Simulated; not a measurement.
The numbers below are computed, except where a source is named.
Rn V, 82 electrons, occupied as [Xe] 4f14 5d10 6s1 6p3 (not the ground configuration).

Code: a radial shooting solver on a logarithmic mesh with Libxc functionals. Model: scalar-relativistic Kohn-Sham, PBEsol, spin-polarised, spherical densities, finite nucleus; open shells are filled with parallel spins first (spin-orbit coupling, left out, can overturn this in heavy ions); Fermi nuclear charge, rms radius 5.6915 fm.

Energy parts (eV):
| part | energy |
|---|---|
| total | -640477.36 |
| kinetic | 733827.52 |
| electron-nucleus | -1602876.47 |
| Hartree | 239784.34 |
| exchange-correlation | -11212.75 |

Orbitals (lengths in bohr, moments of r in powers of bohr):
\begin{tabular}{lrrr}
orbital & occ. & eigenvalue (eV) & <r> \\ \hline
1s up & 1 & -98565.17 & 0.01505 \\
1s down & 1 & -98565.02 & 0.01505 \\
2s up & 1 & -17988.20 & 0.06327 \\
2s down & 1 & -17988.13 & 0.06327 \\
2p up & 3 & -15269.30 & 0.05801 \\
2p down & 3 & -15269.20 & 0.05801 \\
3s up & 1 & -4446.104 & 0.1632 \\
3s down & 1 & -4446.014 & 0.1632 \\
3p up & 3 & -3676.892 & 0.1660 \\
3p down & 3 & -3676.796 & 0.1660 \\
3d up & 5 & -2937.652 & 0.1506 \\
3d down & 5 & -2937.563 & 0.1506 \\
4s up & 1 & -1094.215 & 0.3568 \\
4s down & 1 & -1094.072 & 0.3568 \\
4p up & 3 & -842.2108 & 0.3818 \\
4p down & 3 & -842.0553 & 0.3817 \\
4d up & 5 & -564.7883 & 0.3988 \\
4d down & 5 & -564.6141 & 0.3988 \\
4f up & 7 & -262.3456 & 0.4071 \\
4f down & 7 & -262.1573 & 0.4070 \\
5s up & 1 & -246.7939 & 0.7684 \\
5s down & 1 & -246.4114 & 0.7680 \\
5p up & 3 & -173.0130 & 0.8696 \\
5p down & 3 & -172.5625 & 0.8676 \\
5d up & 5 & -91.2659 & 1.068 \\
5d down & 5 & -90.2895 & 1.056 \\
6s up & 1 & -64.3796 & 1.738 \\
6s down & 0 & -60.7793 & 1.722 \\
6p up & 3 & -47.0427 & 2.058 \\
6p down & 0 & -43.1085 & 2.065 \\
\end{tabular}

The highest occupied level is 6p up at -47.043 eV. The configuration is held as typed, so some empty levels lie below it. Summed over all electrons, <r^2> = 43.16 bohr^2, which gives a Langevin (diamagnetic) susceptibility term of -34.2 x 10^-6 cm^3/mol. The spin density at the nucleus is 656.4 e/bohr^3 (1s -0.4, 2s 1.3, 3s 0.9, 4s 0.0, 5s 0.3, 6s 654.2).

Cost: the run behind this took 0.31 s on one thread (processor not recorded).
